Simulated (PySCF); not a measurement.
A side-by-side comparison of computed properties.

First species: C5H8N2O2Si.
Cartesian coordinates in Å at the GFN2-xTB level; atoms count from 1:
```
atom  x, y, z in Å
C1    -2.5742   -1.6526    0.5984
C2    -1.8307   -0.6134    0.2205
C3    -2.3801    0.4836   -0.5956
N4    -1.7951    1.5190   -0.9993
O5    -0.5362   -0.5216    0.6084
Si6    0.9259   -0.5351   -0.0560
C7     1.9998   -1.1222    1.3595
N8     2.7174   -1.4647    2.1826
O9     1.3076    0.9907   -0.4350
C10    2.5404    1.5326   -0.8161
H11   -2.1577   -2.4482    1.1906
H12   -3.6116   -1.7190    0.3289
H13   -3.4242    0.3619   -0.8702
H14   -0.8189    1.6003   -0.7141
H15    1.0521   -1.4524   -1.1836
H16    2.4562    2.6181   -0.7676
H17    2.7868    1.2315   -1.8361
H18    3.3338    1.1978   -0.1452
```

Second species: C₅H₈N₂O₂Si.
SMILES: `O(C)[SiH2]OC(/C=N/[H])=C\C#N`

Levels: PBE0/pcSseg-1 for dipole moment, HOMO energy, LUMO energy and HOMO–LUMO gap; GFN2-xTB for rotational constant A and rotational constant C. Geometries: GFN2-xTB. Each species is one conformer at its optimised geometry, gas phase, non-relativistic unless stated. Electronic properties by PySCF.

The conformers computed, where there is a choice (atom-mapped SMILES and torsion angles):
- `[H]/[N:4]=[CH:3]\[C:2](=[CH2:1])[O:5][Si@H:6]([C:7]#[N:8])[O:9][CH3:10]`: C1–C2–C3–N4 179°, C1–C2–O5–Si6 115°, C2–O5–Si6–C7 -155°, O5–Si6–O9–C10 168°
- `[H]/[N:7]=[CH:6]/[C:5]([O:4][SiH2:3][O:2][CH3:1])=[CH:8]/[C:9]#[N:10]`: C1–O2–Si3–O4 -178°, O2–Si3–O4–C5 -53°, Si3–O4–C5–C6 55°, O4–C5–C6–N7 179°

Values for the first species:

| Property | Result |
| --- | --- |
| Dipole moment | 2.46 D |
| HOMO energy | -7.69 eV |
| LUMO energy | -1.48 eV |
| HOMO–LUMO gap | 6.21 eV |
| Rotational constant A | 1.612 GHz |
| Rotational constant C | 0.575 GHz |

Question: Estimate the same properties for the second species, and the change in each.

Answer: 
```json
{"property": "dipole moment", "first": "2.46 D", "second": "7.12 D", "second less first": "+4.66 D"}
{"property": "HOMO energy", "first": "-7.69 eV", "second": "-7.29 eV", "second less first": "+0.40 eV"}
{"property": "LUMO energy", "first": "-1.48 eV", "second": "-2.29 eV", "second less first": "-0.81 eV"}
{"property": "HOMO–LUMO gap", "first": "6.21 eV", "second": "5.00 eV", "second less first": "-1.21 eV"}
{"property": "rotational constant A", "first": "1.612 GHz", "second": "1.663 GHz", "second less first": "+0.051 GHz"}
{"property": "rotational constant C", "first": "0.575 GHz", "second": "0.504 GHz", "second less first": "-0.071 GHz"}
```

On the first: The dipole matches unit charges of opposite sign 0.51 Å apart (1 e·Å = 4.8032 D). A dipole of 2.46 D is allowed in C1, and pure rotational transitions are dipole-allowed.

On the second: The dipole matches unit charges of opposite sign 1.48 Å apart (1 e·Å = 4.8032 D).

Timing: of two timed runs behind this (PBE0/pcSseg-1 NMR shielding; inputs of 18 atoms), the shorter needed 49 s of wall time and the longer 56 s, on one thread of Arm Neoverse V1. The hosts were shared, so the times are rough.
